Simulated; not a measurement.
Cm, configuration [Rn] 5f7 6d1 7s2.

All-electron calculation, scalar-relativistic Kohn-Sham, exchange-only PBE, spin-unpolarised, spherical densities, finite nucleus; Fermi nuclear charge, rms radius 5.8153 fm. Program: a radial shooting solver on a logarithmic mesh with Libxc functionals.

Energy parts (eV):
| part | energy |
|---|---|
| total | -848810.42 |
| kinetic | 1015862.02 |
| electron-nucleus | -2164612.76 |
| Hartree | 313642.31 |
| exchange | -13701.99 |

Orbitals (lengths in bohr, moments of r in powers of bohr):
orbital  occ.  eigenvalue (eV)       <r^4>
1s          2        -128703.3   1.558e-07
2s          2        -24469.46  0.00002087
2p          6        -20025.74  0.00001985
3s          2        -6265.203   0.0007340
3p          6        -5043.635   0.0009044
3d         10        -4049.463   0.0007023
4s          2        -1637.805     0.01450
4p          6        -1239.289     0.02056
4d         10        -861.2288     0.02550
4f         14        -469.3231     0.02738
5s          2        -372.4853      0.2468
5p          6        -246.5141      0.4113
5d         10        -120.0598      0.8114
6s          2         -54.9635       5.892
6p          6         -25.0775       15.60
5f          7          -5.8657       8.497
7s          2          -3.9187       502.6
6d          1          -1.3538       517.0

The highest occupied level is 6d at -1.354 eV. The density falls to 0.001 e/bohr^3 at r = 5.25 bohr. For comparison, the ionisation energy in NIST's Atomic Spectra Database is 5.992 eV (measured). In exact Kohn-Sham theory the highest level is minus the ionisation energy, but local and semilocal functionals leave it too shallow, through self-interaction and a potential that decays too fast; potentials with the right tail come closer. The electron density at the nucleus is 9.651e+06 e/bohr^3 (large components only). Summed over all electrons, <r^2> = 101.9 bohr^2, which gives a Langevin (diamagnetic) susceptibility term of -80.7 x 10^-6 cm^3/mol.

Beside tabulated values, note that spin-unpolarised runs miss the spin-polarisation part of the exchange energy of open shells, and scalar-relativistic runs lack spin-orbit coupling.

Timing: the run behind this took 0.18 s of wall time on one thread (processor not recorded).
